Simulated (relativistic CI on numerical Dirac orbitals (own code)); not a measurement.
## Calculated levels, Ac LXXXVII

Computed by Dirac-Coulomb-Breit CI, separate exchange-only KLI orbitals for each configuration, QED by a radiative potential, unscaled Slater integrals (own radial code, finite nucleus).

Configuration list (outside the closed core 1s2): 2s, 2p, 3s, 3p, 3d, 4s, 4p, 4d, 4f, 5s, 5p, 5d, 5f, 5g. Levels of other configurations are missing.

The lowest level is 2s ²S1/2, with 100 % of that term; Hund's rules for 2s give ²S with J = 1/2, in agreement.

```tsv
No.	Configuration	Term	J	E (10³ cm⁻¹)	%	Next component (%)	Landé g	jj configuration (%)
1	2s	²S	1/2	0	100		1.923	2s (100)
2	2p	²P°	1/2	2170	100		0.587	2p1/2 (100)
3	2p	²P°	3/2	30883	100		1.279	2p3/2 (100)
4	3s	²S	1/2	139503	100		1.968	3s (100)
5	3p	²P°	1/2	140069	100		0.632	3p1/2 (100)
6	3p	²P°	3/2	148651	100		1.309	3p3/2 (100)
7	3d	²D	3/2	148743	100		0.775	3d3/2 (100)
8	3d	²D	5/2	150969	100		1.177	3d5/2 (100)
9	4s	²S	1/2	186826	100		1.983	4s (100)
10	4p	²P°	1/2	187051	100		0.647	4p1/2 (100)
11	4p	²P°	3/2	190633	100		1.320	4p3/2 (100)
12	4d	²D	3/2	190673	100		0.786	4d3/2 (100)
13	4f	²F°	5/2	191620	100		0.844	4f5/2 (100)
14	4d	²D	5/2	191620	100		1.187	4d5/2 (100)
15	4f	²F°	7/2	192071	100		1.130	4f7/2 (100)
16	5s	²S	1/2	208156	100		1.990	5s (100)
17	5p	²P°	1/2	208267	100		0.654	5p1/2 (100)
18	5p	²P°	3/2	210081	100		1.325	5p3/2 (100)
19	5d	²D	3/2	210102	100		0.791	5d3/2 (100)
20	5f	²F°	5/2	210587	100		0.848	5f5/2 (100)
21	5d	²D	5/2	210587	100		1.192	5d5/2 (100)
22	5g	²G	7/2	210819	100		0.880	5g7/2 (100)
23	5f	²F°	7/2	210819	100		1.135	5f7/2 (100)
24	5g	²G	9/2	210956	100		1.103	5g9/2 (100)
```

Energies count from the lowest computed level; ° marks odd parity. Filled j subshells are mostly left out of the jj labels.

The mean weight of the leading LS term, summed over parents, in these 24 levels is 100 %, and that of the leading jj configuration (from the same eigenvectors) 100 %.

At this charge energies of transitions that change n are usually good to better than 1 %, and those within a shell (Δn = 0) to a few per cent.

Cost: the calculation behind this took 0.94 s on one thread (processor not recorded).
